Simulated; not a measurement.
Isoelectronic series with 5 electrons, each ion in its NIST ground configuration. All-electron calculation, scalar-relativistic Kohn-Sham, r2SCAN, spin-polarised, spherical densities, finite nucleus; open shells are filled with parallel spins first (spin-orbit coupling, left out, can overturn this in heavy ions); meta-GGA in the generalised Kohn-Sham scheme; Fermi nuclear charge, rms radius of each element as measured or else 0.836 A^(1/3) + 0.57 fm. Program: a radial shooting solver on a logarithmic mesh with Libxc functionals. Total energies (hartree) and orbital eigenvalues (Ry) (* marks an orbital that is empty in some or all of the ions):

| ion | configuration | E (hartree) | 2p down* | 2p up | 2s down | 2s up |
|---|---|---|---|---|---|---|
| Ir72+ | [He] 2s2 2p1 | -8719.5179 | -1407.994 | -1412.852 | -1526.364 | -1530.473 |
| At80+ | [He] 2s2 2p1 | -10897.5841 | -1748.227 | -1753.627 | -1929.620 | -1934.303 |
| Np88+ | [He] 2s2 2p1 | -13431.6087 | -2131.199 | -2137.146 | -2406.084 | -2411.394 |
| Md96+ | [He] 2s2 2p1 | -16391.7309 | -2559.380 | -2565.887 | -2972.666 | -2978.666 |
| Mt104+ | [He] 2s2 2p1 | -19879.5351 | -3035.593 | -3042.689 | -3654.399 | -3661.166 |

Run times: 5 timed runs behind this needed 0.08 to 0.09 s of wall time each (median 0.08 s), on one thread (processor not recorded).
